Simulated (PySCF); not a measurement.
# Electric field gradients and quadrupole coupling constants

Compound: (Me2Al-mu-F)2, C4H12Al2F2.
Geometry (PBE0-D3(BJ)/def2-SVP, Å), atoms numbered from 1 in this order:
```
atom  x, y, z in Å
Al1    0.3242    1.3464   -0.3058
C2    -0.2541    1.9893   -2.0463
C3     1.3042    2.2913    1.0819
F4    -1.0385    0.3652    0.4770
Al5   -0.3460   -1.3443    0.3104
C6    -1.3344   -2.3053   -1.0601
C7     0.2569   -1.9717    2.0485
F8     1.0119   -0.3646   -0.4836
H9    -0.8897    1.2532   -2.5650
H10   -0.8311    2.9255   -1.9654
H11    0.6060    2.2013   -2.7036
H12    1.4615    1.6607    1.9722
H13    2.2976    2.6171    0.7305
H14    0.7701    3.1984    1.4109
H15   -1.4207   -1.7176   -1.9887
H16   -2.3581   -2.5459   -0.7274
H17   -0.8504   -3.2618   -1.3189
H18    0.6847   -1.1560    2.6539
H19    1.0340   -2.7481    1.9479
H20   -0.5657   -2.4190    2.6308
```

Field gradients from the PBE0/pcSseg-1 (pcSseg-2 on Al) density (PySCF, non-relativistic), principal values in atomic units, ordered |Vxx| ≤ |Vyy| ≤ |Vzz|:

```tsv
atom	Vxx	Vyy	Vzz
Al1	0.1788	0.8584	-1.0372
Al5	0.1787	0.8582	-1.0370
```

Task: Find the asymmetry η = (Vxx − Vyy)/Vzz and the couplings χ = eQV/h (234.96 MHz × Q in barn × V in au), with Q(27Al) = 0.1466 b.

Result: 
```
atom                      environment  nucleus     η  χzz (MHz)  χxx (MHz)  χyy (MHz)
 Al1  aluminium bonded to 2 C and 2 F     27Al  0.66     -35.73       6.16      29.57
 Al5  aluminium bonded to 2 C and 2 F     27Al  0.66     -35.72       6.16      29.56
```

Task: What is Vzz at Al1 in SI units (1 au = 9.71736 × 10²¹ V/m²)?

Result: -1.0372 au = -10.078 × 10²¹ V/m².

Task: What couplings would deuterons (Q(2H) = 0.00286 b) have in place of the hydrogens, at this geometry?

Result: 
| atom | bonded to | bond length (Å) | Vzz (au) | η | χzz (kHz) |
| --- | --- | --- | --- | --- | --- |
| H9 | C2 | 1.102 | 0.3003 | 0.04 | 202 |
| H10 | C2 | 1.103 | 0.3000 | 0.04 | 202 |
| H11 | C2 | 1.103 | 0.2994 | 0.04 | 201 |
| H12 | C3 | 1.102 | 0.3002 | 0.04 | 202 |
| H13 | C3 | 1.103 | 0.2997 | 0.04 | 201 |
| H14 | C3 | 1.103 | 0.2998 | 0.04 | 201 |
| H15 | C6 | 1.102 | 0.3001 | 0.04 | 202 |
| H16 | C6 | 1.103 | 0.2996 | 0.04 | 201 |
| H17 | C6 | 1.103 | 0.2999 | 0.04 | 202 |
| H18 | C7 | 1.102 | 0.3004 | 0.04 | 202 |
| H19 | C7 | 1.103 | 0.2994 | 0.04 | 201 |
| H20 | C7 | 1.103 | 0.3000 | 0.04 | 202 |

Isolated species at its PBE0-D3(BJ)/def2-SVP geometry (one conformer only). The small basis limits the accuracy of the gradients.

The PBE0/pcSseg-1 Al:pcSseg-2 NMR shielding run behind this (20 atoms in its input) took 34 s of wall time on 2 threads of Intel Xeon 6975P-C, with a peak memory of 2.1 GiB. The host was shared with other jobs, which can slow a run.
